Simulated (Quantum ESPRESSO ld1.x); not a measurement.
Values are calculated unless marked as measured or tabulated.
Lr IV, configuration [Rn] 5f12 7s1 7p1 (not the ground configuration). Level of theory: Dirac Kohn-Sham, LDA (Slater exchange, VWN5 correlation), spin-unpolarised, spherical densities, point nucleus; open shells fill j = l - 1/2 first (ld1.x of Quantum ESPRESSO 7.5).

X-ray form factor f0, the Fourier transform of the density (f0(0) = 100):

sin(theta)/lambda (1/angstrom),f0 (electrons)
0.05,98.951
0.1,96.117
0.15,92.178
0.2,87.740
0.25,83.158
0.3,78.610
0.4,70.046
0.5,62.644
0.6,56.525
0.8,47.288
1,40.607
1.25,34.297
1.5,29.268
2,21.530

Run time: the run behind this took 1.1 s of wall time on one thread (processor not recorded).
